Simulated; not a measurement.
Results at the PBE0-D4/def2-TZVP geometry: HOMO–LUMO gap (B3LYP/def2-TZVPP) 7.30 eV; size of the dipole moment (PBE/def2-TZVPP) 1.24 D; size of the dipole moment (ωB97M-V/def2-TZVPP) 1.46 D.

Each molecule was computed in one conformer, which needn't be the lowest.

**Question.** Which molecule gave them?
A. `OC([SiH3])Cl`
B. `O[SiH2][GaH][OH]`
C. `CO[SiH](F)S`
D. `OC(F)[SiH2]S`

**Answer.** D. The others give `O[SiH2][GaH][OH]`: 5.54, 2.33, 2.57; `OC([SiH3])Cl`: 7.68, 1.74, 1.76; `CO[SiH](F)S`: 7.59, 1.70, 1.77.

B3LYP here is the variant with VWN-RPA as its local correlation; programs differ in this.

Wall times of runs on species here: PBE0-D4/def2-TZVP vibrational analysis (3 runs), 47 s to 2.4 min each. They ran on 2 to 4 threads of various AMD EPYC, Arm Neoverse and Intel Xeon processors, plus one NVIDIA H100 GPU for one of the runs. Shared hosts and GPUs; development build.
